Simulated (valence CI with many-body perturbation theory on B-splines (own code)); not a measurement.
Results of a calculation; reference values are marked as such.
**Ladder of approximations for Lv33+**

Level of theory: valence CI with perturbative core correlation (CI+MBPT): five valence electrons over a frozen Dirac-Fock core [Xe] 4f14 5d10, a basis of 7 s, 7 p, 7 d, 7 f, 4 g, 2 h functions for each j, with the one-electron correlation potential Σ1, the two-electron term Σ2, the three-electron term Σ3, Breit, model QED; selected CI, second order for the rest, scaled by the run's own slope (own B-spline code, finite nucleus).

The last digits are not significant, and no measured levels were compared; by estimate large intervals hold to a few tenths of a per cent, small ones and those within an open d or f shell to about a per cent. Core correlation moves these levels by up to 19000 cm⁻¹, and in measured spectra 5 to 20 % of such shifts remained as error; rates that hang on mixing are uncertain with them. Among the levels kept, up to 350 cm⁻¹ of a level comes from second order outside the variational space, and about a tenth of that is noise between levels of different J, which matters for small intervals. The start configuration was taken from a lighter ion of the sequence.

Each rung adds one term. CI alone is the Dirac-Coulomb CI over the frozen core; QED comes last and gives the full result, which names the levels. Energies are above (5f5/2^5) J=5/2 on the same rung, in cm⁻¹.

Levels are named by their leading jj configuration (3d3/2^4 stands for four electrons in 3d with j = 3/2), which in mixed levels can hold well under half, so a name can repeat and another be missing. Letters in brackets count levels of one name in rising energy.

```tsv
Level	CI alone	Σ1	Σ2	Σ3	Breit	QED	Full
(5f5/2^4 5f7/2) J=7/2 [a]	68761	+1452	+1299	+195	-2104	+314	69916
(5f5/2^4 5f7/2) J=5/2 [a]	74426	+1443	+1061	+75	-1984	+308	75329
(5f5/2^4 5f7/2) J=3/2 [a]	77532	+1448	+1420	+105	-1959	+310	78856
(5f5/2^4 5f7/2) J=1/2	85530	+1509	+1436	-94	-2093	+322	86611
(5f5/2^4 6s) J=7/2	61439	-2850	+17701	+923	+6720	+7733	91664
(5f5/2^4 5f7/2) J=15/2	95883	+1426	-1194	-318	-3109	+306	92994
(5f5/2^4 5f7/2) J=9/2 [a]	93617	+1571	+461	+48	-2567	+337	93466
(5f5/2^4 5f7/2) J=11/2 [a]	101040	+1525	-677	+15	-2678	+327	99552
(5f5/2^4 5f7/2) J=13/2	105689	+1532	-1447	-185	-2962	+328	102955
(5f5/2^4 6s) J=9/2	75074	-2864	+19103	+666	+6614	+7714	106308
(5f5/2^4 5f7/2) J=7/2 [b]	107018	+1698	+125	+76	-2523	+362	106756
(5f5/2^4 5f7/2) J=9/2 [b]	119050	+1692	-1142	+35	-2631	+357	117361
(5f5/2^4 6s) J=3/2	87875	-2892	+17166	+1226	+7096	+7712	118183
(5f5/2^4 6s) J=5/2	92743	-2869	+18019	+1075	+6997	+7707	123672
(5f5/2^4 5f7/2) J=5/2 [b]	124311	+1634	-960	+508	-2148	+349	123694
(5f5/2^4 5f7/2) J=11/2 [b]	131954	+1705	-1985	+331	-2760	+364	129610
(5f5/2^4 5f7/2) J=3/2 [b]	134114	+1569	-2140	+880	-2051	+339	132711
(5f5/2^3 5f7/2^2) J=9/2 [a]	153393	+2128	+3153	+142	-3977	+624	155463
(5f5/2^3 5f7/2^2) J=5/2 [a]	156044	+2835	+2890	-4.8	-3912	+645	158497
(5f5/2^3 5f7/2^2) J=3/2 [a]	161083	+2816	+3444	+129	-3946	+647	164173
(5f5/2^3 5f7/2^2) J=15/2 [a]	165668	+2906	+927	-68	-5067	+628	164994
(5f5/2^3 5f7/2^2) J=11/2 [a]	164550	+2933	+1353	+93	-4554	+632	165006
(5f5/2^3 5f7/2^2) J=7/2 [a]	164338	+2702	+1317	+144	-3795	+587	165293
(5f5/2^3 5f7/2^2) J=1/2	163943	+2829	+3120	-45	-3766	+609	166690
(5f5/2^3 5f7/2^2) J=13/2 [a]	169286	+2956	+702	+20	-4848	+636	168752
(5f5/2^4 6s) J=1/2	139566	-2741	+16256	+1137	+7273	+7731	169222
(5f5/2^3 5f7/2 6s) J=11/2	138158	-1412	+19876	+940	+4463	+8064	170090
(5f5/2^3 5f7/2 6s) J=9/2 [a]	139062	-1525	+19256	+866	+4770	+8039	170468
(5f5/2^4 5f7/2) J=7/2 [c]	173547	+2022	-2184	+524	-2448	+436	171897
(5f5/2^3 5f7/2^2) J=17/2 [a]	175685	+2872	-666	-117	-5346	+617	173046
(5f5/2^3 5f7/2^2) J=5/2 [b]	175254	+2707	+1138	+107	-3699	+592	176100
```

The middle columns are the shifts that each term adds.

How does the ionisation energy move along the ladder, and which term matters most?

CI alone 982.89, + Σ1 985.95, + Σ2 990.92, + Σ3 990.72, + Breit 990.40, + QED 990.52 eV. The largest step is Σ2, 4.97 eV.

The run behind this took 25 min of wall time on one thread of Intel Xeon at 2.3 GHz. The host was shared, so the time is rough.
